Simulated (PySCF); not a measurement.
## A series of derivatives of F[SiH]1CCC(=S)C1

Parent skeleton `[F:1][SiH:2]1[CH2:3][CH2:4][C:5](=[S:6])[CH2:7]1`; one hydrogen on atom 4 is replaced by X. Hydrogens on one atom are averaged.

Calculated, not measured (PySCF 2.14): NMR shieldings at PBE0/pcSseg-1/GIAO, structure optimised with GFN2-xTB. One conformer, no relativistic terms, no solvent, equivalent nuclei averaged.

Shifts are taken against calculated references (same method and geometry level): $^{19}$F vs CFCl3; $^{29}$Si and $^{13}$C and $^{1}$H against TMS; $^{33}$S against CS2.

Known members:
```
          X      F1   Si2    C3    C4     C5      S6    C7  H(Si2)  H(C3)
    C(S)CH3  -199.2  20.5  27.9  84.4  268.6   994.6  45.6    5.35   2.37
       C2H5  -200.7  30.6  28.4  68.6  284.2  1021.3  40.8    5.80   1.48
isopropenyl  -200.2  31.3  25.0  71.0  278.5   988.9  42.1    5.54   1.66
    ethynyl  -200.9  30.4  28.2  53.8  275.5  1018.9  42.1    5.84   1.72
   propynyl  -200.8  31.5  27.9  54.4  276.6   994.0  42.0    5.81   1.65
```

Four more derivatives gave (δ, ppm):
| compound | F1 | Si2 | C3 | C4 | C5 | S6 | C7 | H(Si2) | H(C3) |
| --- | --- | --- | --- | --- | --- | --- | --- | --- | --- |
| 1 | -199.1 | 27.9 | 22.1 | 68.1 | 278.3 | 1011.7 | 42.3 | 5.49 | 1.57 |
| 2 | -201.8 | 32.8 | 23.4 | 68.6 | 286.5 | 958.4 | 41.3 | 5.78 | 1.45 |
| 3 | -191.9 | 29.7 | 17.1 | 72.0 | 281.0 | 1064.4 | 43.1 | 5.68 | 1.67 |
| 4 | -201.7 | 33.3 | 27.2 | 62.2 | 286.8 | 980.5 | 40.3 | 5.84 | 1.43 |

**Question.** Their substituents are CH3, CHF2, nPr, vinyl. Which is which?

**Answer.** 1: X = vinyl (C=C[C@@H]1C[Si@H](F)CC1=S); 2: X = nPr (CCC[C@@H]1C[Si@@H](F)CC1=S); 3: X = CHF2 (FC(F)[C@@H]1C[Si@@H](F)CC1=S); 4: X = CH3 (C[C@@H]1C[Si@@H](F)CC1=S).

Unscaled 19F shifts against computed CFCl3 carry errors that often reach 10 to 50 ppm.

Run times: 9 timed runs behind this (PBE0/pcSseg-1 NMR shielding; inputs of 16 to 23 atoms) took 76 s to 2.4 min of wall time each (median 99 s), on one thread of Arm Neoverse N1. The hosts were shared with other jobs.
